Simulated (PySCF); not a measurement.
# Computed vibrations of Sm(NCS)2

Sm(NCS)2 (singlet in the valence; each metal's 4f electrons, 6 of them, lie in its core potential, out of spins and levels). PySCF 2.14.0, RKS PBE0, Sm lcecp-0-SVP with ECP52, N def2-SVP, C def2-SVP, S def2-SVP; non-relativistic Hamiltonian with scalar-relativistic core potentials where named; density fitting; no spin-orbit coupling. Central differences of gradients.

```xyz
7

Sm    0.0000    0.0000   -0.7274
N     2.1630    0.0000    0.2209
C     3.2548    0.0000    0.7161
S     4.7102    0.0000    1.3627
N    -2.1630    0.0000    0.2209
C    -3.2548    0.0000    0.7161
S    -4.7102    0.0000    1.3627
```

Run from Python with OMP_NUM_THREADS=2. Where DIIS fails, smearing, a level shift and second-order steps follow.
It took 120 s on 2 threads of Arm Neoverse V1 (shared host).

**Question.** What are the harmonic wavenumbers and infrared intensities?

**Answer.** Modes are labelled in C2v; negative numbers are unstable modes, those under 60 cm⁻¹ near the noise; a finer grid moves soft modes by up to 10 cm⁻¹.
| cm⁻¹ | km/mol | symmetry |
| --- | --- | --- |
| 15 | 4.4 | a1 |
| 61 | 1.6 | b2 |
| 61 | 0.0 | a2 |
| 66 | 29.0 | b1 |
| 80 | 21.4 | a1 |
| 229 | 22.3 | a1 |
| 244 | 198.3 | b2 |
| 518 | 1.2 | b2 |
| 518 | 16.2 | a1 |
| 520 | 0.0 | a2 |
| 521 | 17.6 | b1 |
| 935 | 12.6 | b2 |
| 936 | 0.3 | a1 |
| 2102 | 3292.1 | b2 |
| 2128 | 409.3 | a1 |

**Question.** Is this a minimum?

**Answer.** Yes, within the noise of the softest modes. Ideal gas at 298.15 K and 1 bar: S = 450.4 J/(mol K), Cp = 113.5 J/(mol K), H − H(0 K) = 25.8 kJ/mol (rigid rotor, harmonic modes, spin degeneracy alone, that of the 4f electrons in the core included; the modes under 60 cm⁻¹ make these uncertain).

An lcecp potential fixes the number of 4f electrons, so in runs with it no electron can move into or out of that shell.
